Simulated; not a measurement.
Single points on InEt2Br (C4H10BrIn).

```yaml
crystal:
  periodic: [false, false, false]
  atoms:
    - {symbol: In, position_ang: [-0.022886, -0.039275, -0.002287]}
    - {symbol: C, position_ang: [2.095918, -0.411180, 0.263264]}
    - {symbol: C, position_ang: [2.426817, -1.812907, 0.754930]}
    - {symbol: H, position_ang: [2.486807, 0.367290, 0.939099]}
    - {symbol: H, position_ang: [2.549180, -0.215003, -0.724228]}
    - {symbol: H, position_ang: [3.517426, -1.975214, 0.795054]}
    - {symbol: H, position_ang: [2.033271, -1.998197, 1.766800]}
    - {symbol: H, position_ang: [1.997732, -2.588748, 0.102440]}
    - {symbol: C, position_ang: [-1.420146, 1.615037, -0.097194]}
    - {symbol: C, position_ang: [-2.715944, 1.296058, -0.828925]}
    - {symbol: H, position_ang: [-0.891204, 2.471467, -0.546989]}
    - {symbol: H, position_ang: [-1.611116, 1.891117, 0.954647]}
    - {symbol: H, position_ang: [-3.422679, 2.141755, -0.777069]}
    - {symbol: H, position_ang: [-2.544508, 1.080769, -1.895402]}
    - {symbol: H, position_ang: [-3.219691, 0.413529, -0.405659]}
    - {symbol: Br, position_ang: [-1.258985, -2.236517, -0.298461]}
basis:
  gaussian: {orbitals: STO-3G}
hamiltonian: {xc: hf}
scf: {omitted_lower_state_checks: [starts]}
output: {orbitals: {seedname: orbitals}}
```

The file start.molden holds the orbitals of an earlier run on this structure, at another level or in another basis.

```sh
$ dft run in.yaml --threads 2 --pin off --events-out ev --progress --plain --max-ram 22528MiB --backend cpu
```

It prints (some lines left out):

```
Functional definition: HF
969 factors; integrals over basis functions are off by at most 1.2e-4 eV
mean field evaluation 1: about -228113.6042 eV, gradient 1.7e1 eV
mean field evaluation 2: about -228113.8471 eV, gradient 1.7e1 eV
mean field evaluation 4: about -228115.6023 eV, gradient 9.1e-1 eV
mean field evaluation 8: about -228115.6080 eV, gradient 2.3e-5 eV
mean field -228115.60803940 eV, -8383.0939731352 hartree, gradient 6.7e-5 eV, S^2 0.000000; 0 other end points of the search recorded, 0 dependent functions left out
reference -228115.60803940 eV, -8383.0939731352 hartree; 59, 59 occupied and 16, 16 virtual orbitals, 969 factors
Total energy: -228115.60803940 eV, -8383.0939731352 hartree
Checks for a lower state left out: starts
```

Run time 1 s (2 threads of AMD EPYC 7R13 on a shared host).

As the first input, with `gaussian: {orbitals: def2-SVP, initial_orbitals: start.molden}`, `hamiltonian: {xc: {name: LC-wPBE, parameters: {omega: 0.2/bohr}}}` (abridged; 3.5 s):

```
Functional definition: LC-wPBE
mean field -79506.53600293 eV, -2921.8113066419 hartree, gradient 9.9e-6 eV, S^2 0.000000
Total energy: -79506.53600296 eV, -2921.8113066432 hartree
Checks for a lower state left out: starts
```

First input, but with `gaussian: {orbitals: def2-TZVP, initial_orbitals: start.molden}`, `hamiltonian: {xc: {name: LC-wPBE}}` (abridged; 1.8 s, on the card):

```
Functional definition: LC-wPBE
mean field -79523.16559536 eV, -2922.4224328920 hartree, gradient 2.0e-5 eV, S^2 0.000000
Total energy: -79523.16559537 eV, -2922.4224328923 hartree
Checks for a lower state left out: starts
```

The first input with `gaussian: {orbitals: def2-SVP, initial_orbitals: start.molden}`, `correlation: {method: ccsd_t}` and without the key `hamiltonian` (abridged; 2.7 s, on the card):

```
Functional definition: HF
mean field -79417.37525335 eV, -2918.5347095304 hartree, gradient 5.3e-6 eV, S^2 0.000000
17 core orbitals not correlated: weight in the atoms' cores, before any rotation towards them, 1.000 or more for the frozen orbitals, at most 0.000 for the correlated occupied ones
second order -24.51127386 eV of doubles, -0.00000000 eV of singles
cycle   1  -25.55033277 eV  change    -1.0e0 eV  update   1.0e-1
cycle   2  -26.18636824 eV  change   -6.4e-1 eV  update   3.0e-2
cycle   3  -26.28337904 eV  change   -9.7e-2 eV  update   1.3e-2
cycle   4  -26.28041953 eV  change    3.0e-3 eV  update   3.6e-3
cycle   5  -26.28092620 eV  change   -5.1e-4 eV  update   1.4e-3
cycle   6  -26.28060569 eV  change    3.2e-4 eV  update   4.5e-4
cycle   7  -26.28040913 eV  change    2.0e-4 eV  update   1.5e-4
cycle   8  -26.28042669 eV  change   -1.8e-5 eV  update   5.9e-5
perturbative correction -0.76511485 eV, -0.0281174521 hartree
Total energy: -79444.42079489 eV, -2919.5286148499 hartree
Checks for a lower state left out: starts
```

First input, but with `gaussian: {orbitals: def2-TZVP, initial_orbitals: start.molden}`, `hamiltonian: {xc: pbe0, dispersion: d4}` (abridged; 1.7 s, on the card):

```
Functional definition: PBE0
mean field -79521.14561218 eV, -2922.3481998793 hartree, gradient 9.9e-6 eV, S^2 0.000000
Total energy: -79521.45285520 eV, -2922.3594908521 hartree
Checks for a lower state left out: starts
```

First input, but with `gaussian: {orbitals: def2-SVP, initial_orbitals: start.molden}`, `hamiltonian: {xc: {name: LC-wPBE, parameters: {omega: 0.1/bohr}}}` (abridged; 4.2 s):

```
Functional definition: LC-wPBE
mean field -79504.95667562 eV, -2921.7532674339 hartree, gradient 2.1e-5 eV, S^2 0.000000
Total energy: -79504.95667578 eV, -2921.7532674398 hartree
Checks for a lower state left out: starts
```

First input, but with `gaussian: {orbitals: def2-TZVP, initial_orbitals: start.molden}`, `hamiltonian: {xc: pbe}`, `correlation: {method: rpa}` and without the key `output` (abridged; 2.7 s, on the card):

```
Functional definition: PBE
mean field -79517.86344393 eV, -2922.2275824206 hartree, gradient 6.1e-6 eV, S^2 0.000000
17 core orbitals not correlated: weight in the atoms' cores, before any rotation towards them, 1.000 or more for the frozen orbitals, at most 0.000 for the correlated occupied ones
Total energy: -79482.14695165 eV, -2920.9150255388 hartree
Checks for a lower state left out: starts
```

Geometry: PBE0-D4/def2-SVP.

In the def2 sets In takes a core potential, while STO-3G treats all electrons; there is no spin–orbit coupling. LC-ωPBE has ω = 0.4 bohr⁻¹. Correlated methods freeze 17 core orbitals; core or outer-core shells of In, Br are correlated, in sets that lack core-valence functions.
